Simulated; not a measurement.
Bk2.5+, 94.5 electrons, occupied as [Rn] 5f7.5 6d1 (fractional occupations, a model configuration).

Method: Dirac Kohn-Sham, BLYP, spin-unpolarised, spherical densities, finite nucleus; open shells are shared between the two j in proportion to 2j + 1; Fermi nuclear charge, rms radius 5.82 fm (estimated from 0.836 A^(1/3) + 0.57 fm); computed with a radial shooting solver on a logarithmic mesh with Libxc functionals.

Energy parts (hartree):
| part | energy |
|---|---|
| total | -32199.1285 |
| kinetic | 40601.3522 |
| electron-nucleus | -84101.1706 |
| Hartree | 11829.8830 |
| exchange-correlation | -529.1930 |

Orbitals (lengths in bohr, moments of r in powers of bohr; <r^-3> diverges for s and p1/2; r(90%) holds 90 % of the orbital's charge):
orbital     occ.  eigenvalue (hartree)  r(90%)  <r^-3>  small-component weight
1s1/2          2             -4841.189  0.0235       -                1.44e-01
2s1/2          2             -923.6212  0.0827       -                3.44e-02
2p1/2          2             -893.5369  0.0712       -                3.46e-02
2p3/2          4             -709.8945  0.0857   42910                2.86e-02
3s1/2          2             -237.7754   0.201       -                1.19e-02
3p1/2          2             -223.7683   0.193       -                1.19e-02
3p3/2          4             -180.8706   0.220   10900                1.01e-02
3d3/2          4             -158.6311   0.196    1950                9.99e-03
3d5/2          6             -150.2009   0.203    1452                9.56e-03
4s1/2          2             -63.10745   0.421       -                4.41e-03
4p1/2          2             -56.63533   0.422       -                4.31e-03
4p3/2          4             -45.15342   0.475    2961                3.62e-03
4d3/2          4             -34.85701   0.478   503.1                3.41e-03
4d5/2          6             -32.78600   0.494   363.8                3.25e-03
4f5/2          6             -19.22373   0.491   92.84                2.91e-03
4f7/2          8             -18.66020   0.499   86.25                2.84e-03
5s1/2          2             -15.05441   0.848       -                1.49e-03
5p1/2          2             -12.42830   0.883       -                1.40e-03
5p3/2          4              -9.53102   0.996   743.8                1.15e-03
5d3/2          4              -5.66672    1.12   107.4                9.38e-04
5d5/2          6              -5.23329    1.16   76.36                8.83e-04
5f5/2    3.21429              -1.07061    1.80   10.28                4.66e-04
5f7/2    4.28571              -1.01129    1.86   9.290                4.45e-04
6s1/2          2              -2.87364    1.86       -                3.73e-04
6p1/2          2              -2.08205    2.09       -                3.02e-04
6p3/2          4              -1.59791    2.44   117.6                2.22e-04
6d3/2        0.4              -0.73795    3.57   9.092                1.06e-04
6d5/2        0.6              -0.70220    3.72   6.237                9.64e-05

The highest occupied level is 6d5/2 at -19.108 eV. The density falls to 0.001 e/bohr^3 at r = 3.78 bohr. The electron density at the nucleus is 9.456e+06 e/bohr^3. Summed over all electrons, <r^2> = 55.54 bohr^2, which gives a Langevin (diamagnetic) susceptibility term of -44 x 10^-6 cm^3/mol.

Timing: the run behind this needed 0.16 s of wall time on one thread (processor not recorded).
